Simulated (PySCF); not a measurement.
Species: C₆H₅FO.
Atom-mapped SMILES: `[OH:1][c:2]1[cH:3][cH:4][cH:5][cH:6][c:7]1[F:8]` (hydrogens: H9 on O1; H10 on C3; H11 on C4; H12 on C5; H13 on C6)

Level of theory: PySCF, PBE0-D3(BJ)/def2-SVP geometry optimisation, gas phase.

Question: What internal coordinates does the optimisation give?

Answer: 
| bond | length (bohr) |
| --- | --- |
| O1–C2 | 2.541 |
| C2–C3 | 2.636 |
| C3–C4 | 2.635 |
| C4–C5 | 2.635 |
| C5–C6 | 2.638 |
| C6–C7 | 2.613 |
| C7–F8 | 2.543 |
| C2–C7 | 2.644 |
| O1–H9 | 1.825 |
| C3–H10 | 2.063 |
| C4–H11 | 2.064 |
| C5–H12 | 2.063 |
| C6–H13 | 2.063 |

A selection of angles:
| angle | degrees |
| --- | --- |
| C2–O1–H9 | 108.1 |
| O1–C2–C3 | 120.8 |
| O1–C2–C7 | 121.0 |
| C3–C2–C7 | 118.2 |
| C2–C3–C4 | 120.2 |
| C2–C3–H10 | 118.2 |
| C4–C3–H10 | 121.6 |
| C3–C4–C5 | 120.7 |
| C3–C4–H11 | 119.3 |
| C5–C4–H11 | 120.0 |
| C4–C5–C6 | 119.7 |
| C4–C5–H12 | 120.5 |
| C6–C5–H12 | 119.8 |
| C5–C6–C7 | 118.9 |
| C5–C6–H13 | 122.1 |
| C7–C6–H13 | 119.0 |
| C6–C7–F8 | 121.0 |
| C2–C7–C6 | 122.3 |
| C2–C7–F8 | 116.6 |

Torsions: H9–O1–C2–C3 180° (antiperiplanar).

The 8 heavy atoms lie in one plane (0.002 Å rms). The 6-membered ring C2–C3–C4–C5–C6–C7 has internal angles of 118.2° to 122.3° (sum 720°, against 720° for a flat polygon); it is planar, 0.00 Å rms from its mean plane, widest ring torsion 0°. H9 on O1 lies 2.17 Å from F8, 4 bonds away (angle at H 113°; Bondi radii sum to 2.67 Å).

Point group: Cs (every atom within 0.08 Å of its image). Stationary, but not proved a minimum. The numbers are those of one conformer (H–O1–C2–C3 180°).

On Arm Neoverse V2, one thread, no GPU, shared host, this took 37 s of wall time. These figures are those of the optimisation.
